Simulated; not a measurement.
Basis sets compared for trans-Ru(SnCl3)2(CO)4 (Sn₂RuC₄Cl₆O₄). Total charge 0; singlet. Geometry PBE-D4/def2-SVP. The program on 2 threads of AMD EPYC 7R13 on a shared host and a share (18 GiB) of an NVIDIA H100 80GB HBM3; times are rough, and most runs start from earlier orbitals.

```xyz
17

C     0.0245   -1.6978    0.9708
C    -0.0264    1.6981   -0.9668
C    -1.6961    0.4657    0.8542
C     1.6947   -0.4705   -0.8532
Cl   -0.2700   -3.2562   -2.5774
Cl   -3.5673   -1.7056   -1.4793
Cl   -1.3676    0.1005   -3.9933
Cl    0.3465    3.3160    2.4949
Cl    1.2720   -0.0427    4.0271
Cl    3.5977    1.5994    1.5146
O     0.0368   -2.6956    1.5389
O    -0.0419    2.6975   -1.5319
O    -2.6912    0.7393    1.3579
O     2.6885   -0.7502   -1.3557
Ru   -0.0004   -0.0008    0.0008
Sn   -1.3066   -1.1952   -2.0026
Sn    1.3067    1.1979    2.0011
```

In the def2 sets Ru, Sn take a core potential; there is no spin–orbit coupling. Single mean-field runs in def2-TZVP are fitted with def2-universal-jkfit.

Binding counts from free atoms (C triplet, Cl doublet, O triplet, Ru quintet, Sn triplet) in the same basis, without a counterpoise term.

| level | functions | energy (Eh) | HOMO (eV) | LUMO (eV) | binding per atom (eV) | wall time |
| --- | --- | --- | --- | --- | --- | --- |
| PBE-D4/def2-SVP | 303 | -3735.7660 | -7.05 | -4.18 | 4.87 | 2.4 s |
| PBE0-D4/def2-SVP | 303 | -3735.9189 | -8.13 | -3.51 | 4.59 | 3.5 s |

(1) Estimate the rows for PBE-D4/def2-TZVP (with forces), PBE0-D4/def2-TZVP.

Answers

(1) 
```
                         level  functions  energy (Eh)  HOMO (eV)  LUMO (eV)  binding per atom (eV)  wall time
PBE-D4/def2-TZVP (with forces)        610   -3737.2928      -7.26      -4.37                   4.81      4.7 s
             PBE0-D4/def2-TZVP        610   -3737.4359      -8.26      -3.63                   4.55      3.3 s
```
